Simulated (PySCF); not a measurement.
**A survey of 31P NMR shifts**

- σ from GIAO-PBE0/pcSseg-1
- geometry: GFN2-xTB
- code: PySCF 2.14.0 with density-fitted response routines
- rapidly exchanging positions averaged, no solvent, relativity neglected, one conformer

Shieldings were converted by a linear fit to measured shifts: 31P: δ = 270.09 − 0.828σ (rms 18.1 ppm, 64 shifts vs H3PO4, solution or neat liquid). A few per cent of atoms miss by over 2 rms, more outside the fitted compound classes.

Match the shifts 217.7, 163.4, 113.7, 26.3, 10.9, -73.3 ppm to `C[C@@H]1C[P@@]1(=S)c1ccco1`, `C#CC[P@@](=O)(O)C1=CCCC1`, `Cc1cpcnc1C1CC1`, `CC/C=P\C(F)(F)F`, `O=P1(c2cccs2)CCC1`, `C=Cc1pccn1C1CC1`.

## Answers

217.7: CC/C=P\C(F)(F)F (phosphorus bonded to 2 C); 163.4: Cc1cpcnc1C1CC1 (phosphorus bonded to 2 C, in a 6-membered ring); 113.7: C=Cc1pccn1C1CC1 (phosphorus bonded to 2 C, in a 5-membered ring); 26.3: C#CC[P@@](=O)(O)C1=CCCC1 (phosphorus bonded to 2 C, 2 O); 10.9: O=P1(c2cccs2)CCC1 (phosphorus bonded to 3 C, O, in a 4-membered ring); -73.3: C[C@@H]1C[P@@]1(=S)c1ccco1 (phosphorus bonded to 3 C, S, in a 3-membered ring).

Run times: 6 timed runs behind this (PBE0/pcSseg-1 NMR shielding; inputs of 14 to 22 atoms) took 22 s to 2.5 min of wall time each (median 63 s), on one thread of various Arm Neoverse and Intel Xeon processors (where recorded). Some hosts were shared with other jobs, which can slow a run.
